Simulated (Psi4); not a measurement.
Input for Psi4:
```
memory 2 GB

molecule {
0 1
Si    1.58508523    0.22517365    0.57858920
F     3.02056708   -0.33337591    0.09393866
C     0.29505803   -0.49521546   -0.60283878
Ge   -1.53155137    0.07752715   -0.16868186
H     1.69638013    1.67325217    0.47344116
H     1.43652675   -0.26771459    1.94070726
H     0.33808535   -1.58470346   -0.57772724
H     0.52385495   -0.19710317   -1.62667817
H    -1.67178347    1.56486928   -0.23219722
H    -1.92727653   -0.34352817    1.21044826
H    -2.53278862   -0.50669613   -1.11883865
}

set {
  basis cc-pvdz
}

energy('pbe')
print_variables()
```

Question: Predict the dipole moment from PBE/cc-pVDZ (Psi4 1.11).

Answer: 1.21 D

Question: Give the number of basis functions at the level PBE/cc-pVDZ.

Answer: 108

Question: What is the computed nuclear repulsion energy (PBE/cc-pVDZ)?

Answer: 337.0362 Eh

Question: Roughly what does it cost on one core?

Answer: roughly 21 core-seconds.
